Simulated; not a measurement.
Results of a calculation; reference values are marked as such.
All-electron atom: the gallium ion Ga3+ in [Ar] 3d9 4s1 (not the ground configuration).

Level of theory: Dirac Kohn-Sham, LDA (Slater exchange, Perdew-Wang correlation), spin-unpolarised, spherical densities, finite nucleus; open shells fill j = l - 1/2 first; Fermi nuclear charge, rms radius 3.9973 fm (a radial shooting solver on a logarithmic mesh with Libxc functionals).

Energy parts (hartree):
total: -1938.34150
kinetic: 1976.21483
electron-nucleus: -4636.28981
Hartree: 793.09875
exchange-correlation: -71.36526

Orbitals (lengths in bohr, moments of r in powers of bohr):
| orbital | occ. | eigenvalue (hartree) | <r^4> | small-component weight |
|---|---|---|---|---|
| 1s1/2 | 2 | -376.7584 | 0.00002612 | 1.25e-02 |
| 2s1/2 | 2 | -47.93617 | 0.005467 | 2.40e-03 |
| 2p1/2 | 2 | -42.67057 | 0.003858 | 2.40e-03 |
| 2p3/2 | 4 | -41.65662 | 0.004102 | 2.35e-03 |
| 3s1/2 | 2 | -7.00524 | 0.3798 | 5.52e-04 |
| 3p1/2 | 2 | -5.29709 | 0.4694 | 5.05e-04 |
| 3p3/2 | 4 | -5.16059 | 0.4991 | 4.93e-04 |
| 3d3/2 | 4 | -2.27072 | 1.172 | 3.73e-04 |
| 3d5/2 | 5 | -2.25217 | 1.201 | 3.70e-04 |
| 4s1/2 | 1 | -1.46393 | 24.38 | 8.82e-05 |

The highest occupied level is 4s1/2 at -39.835 eV. The electron density at the nucleus is 2.81e+04 e/bohr^3. Summed over all electrons, <r^2> = 15.02 bohr^2, which gives a Langevin (diamagnetic) susceptibility term of -11.9 x 10^-6 cm^3/mol.

The calculation behind this took 0.12 s of wall time on one thread (processor not recorded).
